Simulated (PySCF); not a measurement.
1-bromocyclobutene (C4H5Br), SMILES C1CCC=1Br. Atoms are numbered in the order given.

```xyz
10

Br     0.0042    -1.3552     0.0000
C     -0.0619     0.5258     0.0000
C     -1.0740     1.4233     0.0000
C     -0.1055     2.5963     0.0000
C      1.0571     1.5409     0.0000
H     -2.1699     1.3455     0.0000
H     -0.1371     3.2420    -0.9033
H     -0.1371     3.2420     0.9033
H      1.7006     1.5427    -0.9039
H      1.7006     1.5427     0.9039
```
Charge 0, spin multiplicity 1.

Coordinates come from a PBE-D3(BJ)/def2-SVP optimisation.

These are PBE0/def2-TZVP (PySCF) values and carry that method's errors.

ESP charges are fitted to the potential on shells at 1.4 to 2.0 van der Waals radii. Atomic charges (e):

```json
[
 {"atom": "Br1", "Löwdin": "0.33", "meta-Löwdin": "-0.03", "Mulliken": "-0.07", "ESP fit": "___", "IAO": "0.01"},
 {"atom": "C2", "Löwdin": "-0.44", "meta-Löwdin": "-0.03", "Mulliken": "-0.05", "ESP fit": "-0.01", "IAO": "-0.08"},
 {"atom": "C3", "Löwdin": "-0.14", "meta-Löwdin": "-0.14", "Mulliken": "-0.18", "ESP fit": "-0.11", "IAO": "-0.17"},
 {"atom": "C4", "Löwdin": "-0.22", "meta-Löwdin": "-0.19", "Mulliken": "-0.13", "ESP fit": "-0.16", "IAO": "-0.25"},
 {"atom": "C5", "Löwdin": "-0.21", "meta-Löwdin": "-0.20", "Mulliken": "-0.16", "ESP fit": "___", "IAO": "-0.26"},
 {"atom": "H6", "Löwdin": "0.13", "meta-Löwdin": "0.13", "Mulliken": "0.13", "ESP fit": "___", "IAO": "0.16"},
 {"atom": "H7", "Löwdin": "0.14", "meta-Löwdin": "0.11", "Mulliken": "0.11", "ESP fit": "0.10", "IAO": "0.14"},
 {"atom": "H8", "Löwdin": "0.14", "meta-Löwdin": "0.11", "Mulliken": "0.11", "ESP fit": "0.10", "IAO": "0.14"},
 {"atom": "H9", "Löwdin": "0.14", "meta-Löwdin": "0.12", "Mulliken": "0.11", "ESP fit": "___", "IAO": "0.15"},
 {"atom": "H10", "Löwdin": "0.14", "meta-Löwdin": "0.12", "Mulliken": "0.11", "ESP fit": "___", "IAO": "0.15"}
]
```

Question: Complete the blanks. (An estimate is asked for; the answer gives what the named calculation found.)

Answer: 
- Br1, ESP fit: -0.08
- C5, ESP fit: -0.24
- H6, ESP fit: 0.14
- H9, ESP fit: 0.14
- H10, ESP fit: 0.14

Computed Mayer and Wiberg (Löwdin basis) orders of the bonds:
| bond | Mayer | Wiberg |
|---|---|---|
| Br1–C2 | 1.11 | 1.66 |
| C2–C3 | 1.73 | 1.91 |
| C3–C4 | 1.04 | 1.18 |
| C2–C5 | 1.04 | 1.19 |
| C4–C5 | 1.08 | 1.12 |
| C3–H6 | 0.96 | 0.88 |
| C4–H7 | 0.93 | 0.87 |
| C4–H8 | 0.93 | 0.87 |
| C5–H9 | 0.92 | 0.86 |
| C5–H10 | 0.92 | 0.86 |
